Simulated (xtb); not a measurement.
xtb input:

```bash
xtb mol.xyz --gfnff --opt tight --chrg 0 --uhf 0
```
mol.xyz:
```
3

Be     0.00000000     0.00000000     0.00000000
F     -0.00000000    -0.00000000    -1.38116796
F      0.00000000     0.00000000     1.38116796
```

### Question
Predict the final energy.

### Answer
-0.22827 Eh (GFN-FF).
